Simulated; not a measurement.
The numbers below are computed, except where a source is named.
Fm2+, 98 electrons, occupied as [Rn] 5f12 (the NIST ground configuration).

Level of theory: scalar-relativistic Kohn-Sham, exchange-only PBE, spin-unpolarised, spherical densities, point nucleus (a radial shooting solver on a logarithmic mesh with Libxc functionals).

Energy parts (eV):
| part | energy |
|---|---|
| total | -944958.59 |
| kinetic | 1161618.05 |
| electron-nucleus | -2437633.03 |
| Hartree | 345864.27 |
| exchange | -14807.87 |

Orbitals (lengths in bohr, moments of r in powers of bohr; r(max) is where P^2 peaks; r(90%) holds 90 % of the orbital's charge):
1s: occ. 2; eigenvalue (eV) -143009.4; <r> 0.01196; r(max) 0.006887; r(90%) 0.0224; <1/r> 145.0
2s: occ. 2; eigenvalue (eV) -27642.93; <r> 0.05020; r(max) 0.04214; r(90%) 0.0788; <1/r> 34.17
2p: occ. 6; eigenvalue (eV) -22157.87; <r> 0.04811; r(max) 0.03708; r(90%) 0.0789; <1/r> 26.91
3s: occ. 2; eigenvalue (eV) -7168.054; <r> 0.1299; r(max) 0.1201; r(90%) 0.191; <1/r> 12.46
3p: occ. 6; eigenvalue (eV) -5676.391; <r> 0.1364; r(max) 0.1253; r(90%) 0.204; <1/r> 10.45
3d: occ. 10; eigenvalue (eV) -4559.528; <r> 0.1247; r(max) 0.1029; r(90%) 0.193; <1/r> 9.593
4s: occ. 2; eigenvalue (eV) -1920.245; <r> 0.2790; r(max) 0.2665; r(90%) 0.399; <1/r> 5.454
4p: occ. 6; eigenvalue (eV) -1435.564; <r> 0.3048; r(max) 0.2895; r(90%) 0.439; <1/r> 4.666
4d: occ. 10; eigenvalue (eV) -1010.074; <r> 0.3149; r(max) 0.2919; r(90%) 0.464; <1/r> 4.208
4f: occ. 14; eigenvalue (eV) -579.7069; <r> 0.3047; r(max) 0.2496; r(90%) 0.467; <1/r> 3.869
5s: occ. 2; eigenvalue (eV) -450.7306; <r> 0.5660; r(max) 0.5422; r(90%) 0.797; <1/r> 2.523
5p: occ. 6; eigenvalue (eV) -295.5163; <r> 0.6433; r(max) 0.6083; r(90%) 0.913; <1/r> 2.136
5d: occ. 10; eigenvalue (eV) -149.9204; <r> 0.7434; r(max) 0.6781; r(90%) 1.08; <1/r> 1.793
6s: occ. 2; eigenvalue (eV) -73.6528; <r> 1.251; r(max) 1.138; r(90%) 1.78; <1/r> 1.063
6p: occ. 6; eigenvalue (eV) -38.4431; <r> 1.603; r(max) 1.396; r(90%) 2.33; <1/r> 0.8054
5f: occ. 12; eigenvalue (eV) -18.4504; <r> 1.114; r(max) 0.8251; r(90%) 1.81; <1/r> 1.211

The highest occupied level is 5f at -18.450 eV. Summed over all electrons, <r^2> = 53.06 bohr^2, which gives a Langevin (diamagnetic) susceptibility term of -42 x 10^-6 cm^3/mol. The density falls to 0.001 e/bohr^3 at r = 3.54 bohr.

The calculation behind this needed 0.25 s on one thread (processor not recorded).
